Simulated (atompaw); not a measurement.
## neptunium (Np) PAW (atompaw): all-electron and pseudo phase curves

atompaw 4.2.0.5 input, output lines left out:

```
Np 93
LDA-PW scalarrelativistic loggrid 2001 logderivrange -6 5 276
7 7 6 5 0 0
7 1 0
6 2 1.5
5 3 3.5
0 0 0
c
c
c
c
c
v
v
c
c
c
c
v
v
c
c
c
v
c
v
3
3.00 2.55 2.90 2.20
n
n
y
3.6
n
y
2.85
n
custom rrkj vanderbiltortho besselshape
bessel
1.85
3.00
2.10
2.65
3.00
3.00
3.00
3.00
```

The phase is arctan(r·u′/u) with u = r·R(r), unwrapped; energies in Ry, scanned from -6 to 5 Ry. A pole is an energy at which the radial function vanishes at the test radius. The pseudo phase is shifted by a multiple of π to meet the all-electron one at the reference energy, and phase errors are pseudo minus all-electron; the curves can meet again beyond the range given. Levels narrower than the energy grid can be missing from the lists of poles.

For each channel, where are the poles, and over which energies does the pseudopotential scatter like the atom?

| channel | radius (bohr) | reference energy (Ry) | poles, all-electron | poles, pseudo | unbroken range about the reference energy with phases within 0.05 rad | phase error 1 Ry above the reference energy (rad) |
| --- | --- | --- | --- | --- | --- | --- |
| s | 3.02 | -0.34 | -3.75, 2.25 | -3.75, 1.89 | below 2.2 | -0.020 |
| p | 3.02 | -0.09 | -1.65, 4.04 | -1.65, 4.22 | the whole range | +0.007 |
| d | 3.02 | -0.21 | 0.75 | 0.76 | the whole range | +0.002 |
| f | 3.02 | -0.44 | -0.36, 3.77 | -0.34, 4.07 | -0.4 to -0.2 | +0.131 |

Phases in the p channel:

```
E (Ry)  all-electron  pseudo
 -6.00         1.424   1.424
 -5.76         1.420   1.420
 -5.52         1.416   1.416
 -5.28         1.411   1.412
 -5.04         1.407   1.407
 -4.80         1.401   1.401
 -4.56         1.395   1.395
 -4.32         1.388   1.388
 -4.08         1.380   1.380
 -3.84         1.371   1.371
 -3.60         1.359   1.359
 -3.36         1.345   1.345
 -3.12         1.327   1.327
 -2.88         1.301   1.301
 -2.64         1.260   1.260
 -2.40         1.179   1.179
 -2.16         0.901   0.902
 -1.92        -0.995  -0.995
 -1.68        -1.548  -1.548
 -1.44        -1.665  -1.665
 -1.20        -1.724  -1.724
 -0.96        -1.767  -1.767
 -0.72        -1.806  -1.806
 -0.48        -1.847  -1.847
 -0.24        -1.896  -1.896
  0.00        -1.959  -1.959
  0.24        -2.047  -2.047
  0.48        -2.183  -2.182
  0.72        -2.417  -2.415
  0.96        -2.843  -2.834
  1.20        -3.452  -3.436
  1.44        -3.937  -3.922
  1.68        -4.209  -4.197
  1.92        -4.362  -4.353
  2.16        -4.458  -4.449
  2.40        -4.523  -4.514
  2.64        -4.570  -4.562
  2.88        -4.606  -4.598
  3.12        -4.635  -4.627
  3.36        -4.659  -4.650
  3.60        -4.680  -4.670
  3.84        -4.698  -4.688
  4.08        -4.715  -4.704
  4.32        -4.731  -4.718
  4.56        -4.746  -4.731
  4.80        -4.761  -4.744
```

Time and hardware: the atompaw run behind this needed 24 s (wall time) on one thread (processor not recorded).
